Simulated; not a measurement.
# Molecular dynamics of C3H9B2ClS

Input file:

```yaml
crystal:
  periodic: [false, false, false]
  atoms:
    - { symbol: C, position_ang: [-0.153765, -2.388653, -0.207069] }
    - { symbol: B, position_ang: [0.853102, -1.184551, -0.024043] }
    - { symbol: B, position_ang: [0.684846, 0.302545, -0.729647] }
    - { symbol: S, position_ang: [1.267404, 0.579904, -2.366982] }
    - { symbol: C, position_ang: [-0.00517, 1.502974, 0.088772] }
    - { symbol: C, position_ang: [-1.100461, 1.123956, 1.125584] }
    - { symbol: Cl, position_ang: [1.459475, 2.271924, 1.00325] }
    - { symbol: H, position_ang: [-0.963577, -2.232875, -0.940867] }
    - { symbol: H, position_ang: [0.395351, -3.313145, -0.478472] }
    - { symbol: H, position_ang: [-0.621596, -2.606866, 0.776956] }
    - { symbol: H, position_ang: [1.768303, -1.397119, 0.703791] }
    - { symbol: H, position_ang: [0.90367, 1.904195, -2.473262] }
    - { symbol: H, position_ang: [-0.376749, 2.336394, -0.553758] }
    - { symbol: H, position_ang: [-1.446921, 2.015421, 1.682471] }
    - { symbol: H, position_ang: [-0.720897, 0.37785, 1.848134] }
    - { symbol: H, position_ang: [-1.965915, 0.685247, 0.589442] }
basis:
  gaussian: { orbitals: STO-3G }
hamiltonian:
  xc: pbe
md:
  timestep: 3.0
  n_steps: 120
  ensemble: nvt_nose_hoover
  temperature: 500.0
  initial_velocities: maxwell_boltzmann
  seed: 717039
  nose_hoover: { tau: 100.0, chain_length: 3 }
scf:
  lower_state_search: "off"
```

Command:

```bash
$ dft run input.yaml --threads 1 --pin off --max-ram 2048MiB --backend cpu --events-out ev --progress --plain --runs-dir out
```

It starts from a relaxed structure.

Output, in part (warnings, step lines):

```
md step     0: t =     0.00 fs  T =   500.0 K  F+E_penalty+E_count = -27640.35884048 eV  E_kin = 0.904820 eV  conserved = -27639.45402049 eV  (14 SCF iters)
md step     1: t =     3.00 fs  T =   336.9 K  F+E_penalty+E_count = -27639.25305445 eV  E_kin = 0.609717 eV  conserved = -27638.64338268 eV  (18 SCF iters)
md step     2: t =     6.00 fs  T =   236.1 K  F+E_penalty+E_count = -27638.29224057 eV  E_kin = 0.427316 eV  conserved = -27637.86528015 eV  (17 SCF iters)
md step     3: t =     9.00 fs  T =   484.2 K  F+E_penalty+E_count = -27638.89509754 eV  E_kin = 0.876230 eV  conserved = -27638.02018152 eV  (18 SCF iters)
md step     4: t =    12.00 fs  T =  2685.6 K  F+E_penalty+E_count = -27636.28147485 eV  E_kin = 4.859899 eV  conserved = -27631.42269239 eV  (17 SCF iters)
md step     5: t =    15.00 fs  T = 16268.3 K  F+E_penalty+E_count = -27631.46126774 eV  E_kin = 29.439706 eV  conserved = -27601.70747135 eV  (25 SCF iters)
md step     6: t =    18.00 fs  T = 15753.4 K  F+E_penalty+E_count = -27627.30117309 eV  E_kin = 28.507924 eV  conserved = -27596.65438800 eV  (56 SCF iters)
md step     7: t =    21.00 fs  T = 13231.8 K  F+E_penalty+E_count = -27626.03323882 eV  E_kin = 23.944721 eV  conserved = -27597.03112569 eV  (50 SCF iters)
md step     8: t =    24.00 fs  T = 11605.7 K  F+E_penalty+E_count = -27625.22200329 eV  E_kin = 21.002222 eV  conserved = -27596.13250244 eV  (37 SCF iters)
md step     9: t =    27.00 fs  T = 10930.8 K  F+E_penalty+E_count = -27621.96832839 eV  E_kin = 19.780775 eV  conserved = -27591.47263399 eV  (31 SCF iters)
md step    10: t =    30.00 fs  T =  9597.1 K  F+E_penalty+E_count = -27618.45421682 eV  E_kin = 17.367304 eV  conserved = -27588.28964977 eV  (33 SCF iters)
md step    11: t =    33.00 fs  T =  8420.6 K  F+E_penalty+E_count = -27617.79543235 eV  E_kin = 15.238192 eV  conserved = -27588.12918526 eV  (26 SCF iters)
md step    12: t =    36.00 fs  T =  9560.0 K  F+E_penalty+E_count = -27622.23091754 eV  E_kin = 17.300228 eV  conserved = -27588.91648160 eV  (25 SCF iters)
md step    13: t =    39.00 fs  T = 234009.9 K  F+E_penalty+E_count = -27589.30403073 eV  E_kin = 423.473694 eV  conserved = -27074.94328840 eV  (38 SCF iters)
md step    14: t =    42.00 fs  T = 670896.6 K  F+E_penalty+E_count = -27539.77318431 eV  E_kin = 1214.081240 eV  conserved = -25426.10466499 eV  (221 SCF iters)
md step    15: t =    45.00 fs  T = 415579.0 K  F+E_penalty+E_count = -27596.21753964 eV  E_kin = 752.048446 eV  conserved = -24955.23183331 eV  (204 SCF iters)
md step    16: t =    48.00 fs  T = 163296.7 K  F+E_penalty+E_count = -27592.66661752 eV  E_kin = 295.508247 eV  conserved = -24938.51295003 eV  (2174 SCF iters)
md step    17: t =    51.00 fs  T = 73119.2 K  F+E_penalty+E_count = -27589.25209588 eV  E_kin = 132.319367 eV  conserved = -24938.65971403 eV  (404 SCF iters)
md step    18: t =    54.00 fs  T = 38213.6 K  F+E_penalty+E_count = -27589.52698115 eV  E_kin = 69.152899 eV  conserved = -24938.69144467 eV  (462 SCF iters)
md step    19: t =    57.00 fs  T = 22198.4 K  F+E_penalty+E_count = -27591.33278854 eV  E_kin = 40.171052 eV  conserved = -24939.77625065 eV  (1201 SCF iters)
md step    20: t =    60.00 fs  T = 14684.7 K  F+E_penalty+E_count = -27590.74847093 eV  E_kin = 26.573995 eV  conserved = -24936.75950797 eV  (1424 SCF iters)
md step    21: t =    63.00 fs  T = 11254.9 K  F+E_penalty+E_count = -27587.67742202 eV  E_kin = 20.367377 eV  conserved = -24929.70420682 eV  (441 SCF iters)
md step    22: t =    66.00 fs  T =  6437.8 K  F+E_penalty+E_count = -27585.46377227 eV  E_kin = 11.650072 eV  conserved = -24929.92500398 eV  (541 SCF iters)
Error: SIGTERM received: run cancelled behind 838 evaluations of the mean field
```

The calculation hadn't finished when its time ran out. The conserved energy changed by up to 170000 meV per atom, so the integration failed: the time step of 3 fs is too long for the fastest motions that this run met, and the later frames carry no physical meaning.

Parted: C1–B2 1.58 → 12.06 Å, C1–H8 1.10 → 19.87 Å, C1–H9 1.11 → 49.51 Å, C1–H10 1.11 → 4.38 Å, B2–B3 1.65 → 6.02 Å, B2–H11 1.19 → 6.53 Å. It ends as B + C + C2H3BClS + H + H + H + H + H + H. Pairs count as bonded within 1.25 times the sum of covalent radii (0.12 Å more for H–H).

Last frame:

```xyz
16
Properties=species:S:1:pos:R:3
C -3.313 0.350 3.989
B 5.734 -0.704 -3.921
B 0.749 0.463 -0.756
S 1.319 0.590 -2.344
C -0.101 1.394 0.097
C -0.757 1.227 1.598
Cl 1.480 2.223 0.944
H -14.716 2.714 -12.107
H 2.997 -47.777 -5.773
H -1.620 -3.673 4.371
H 1.284 -1.940 0.691
H 0.632 1.770 -2.728
H -0.580 2.203 -0.522
H -1.185 2.332 1.611
H -0.756 6.120 6.092
H -9.789 -2.012 -2.789
```

Time of the run: 25 min on 1 CPU thread of a shared host.
